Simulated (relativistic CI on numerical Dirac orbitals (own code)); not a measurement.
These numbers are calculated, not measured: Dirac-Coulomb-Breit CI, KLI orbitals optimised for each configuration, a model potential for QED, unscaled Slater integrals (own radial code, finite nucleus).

The strongest absorption lines from the ground level of an ion, among the configurations computed and to levels below about 419 eV (vacuum wavelength in Å, gf): 38.890 (7.1), 39.043 (4.6), 39.686 (1), 39.731 (6), 42.135 (1.4), 47.571 (1.1), 47.683 (1.4), 48.447 (1.4).

Problem. Which ion is it?
A. Fl43+
B. Ds39+
C. Og47+
D. Og45+

Solution. C. Og47+ has 71 electrons and the ground level 5s2.5p6.5d3 2D_3/2; the strongest line goes to 5s2.5p6.5d2.5f 2F°_5/2. The pattern of lines fixes the number of electrons, and along that sequence the line energies rise steadily with the charge (about as its square where n changes within one kind of shell, about linearly where n is kept but much faster in heavy ions where fine structure, which grows about as Z⁴, sets the gap, and irregularly where shells cross), which fixes Z. Configurations outside the model, such as inner-shell arrays, can give stronger lines. At this charge energies of transitions that change n are usually good to better than 1 %, and those within a shell (Δn = 0) to a few per cent.

LS names give the leading component of a level, which can be under half, so a name can repeat, a term be missing and a line seem to break the LS rules.

Run time: the calculation behind this needed 2.9 s (wall time) on one thread of Intel Xeon 6975P-C (Granite Rapids). The host was shared, so the time is rough.
